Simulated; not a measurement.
Results at the PBE0-D4/def2-TZVP geometry: HOMO–LUMO gap (PBE/def2-TZVPP) 6.26 eV; LUMO energy (ωB97M-V/def2-TZVPP) 1.69 eV; zero-point energy (PBE0-D4/def2-TZVP) 166.4 kJ/mol.

Each molecule was computed in one conformer, which needn't be the lowest.

Which molecule gave them?
A. `OC(O)[SiH2]Cl`
B. `C[Si](O)(O)Cl`
C. `OC(Cl)O[SiH3]`
D. `PB1C[SiH2]1`

C. The others give `C[Si](O)(O)Cl`: 7.23, 2.10, 177.2; `PB1C[SiH2]1`: 2.97, 0.17, 166.1; `OC(O)[SiH2]Cl`: 5.74, 1.83, 172.5.

Wall times of runs on species here: PBE0-D4/def2-TZVP vibrational analysis (4 runs), 60 s to 4.9 min each. They ran on 2 to 4 threads of various AMD EPYC and Arm Neoverse processors. Shared hosts; development build.
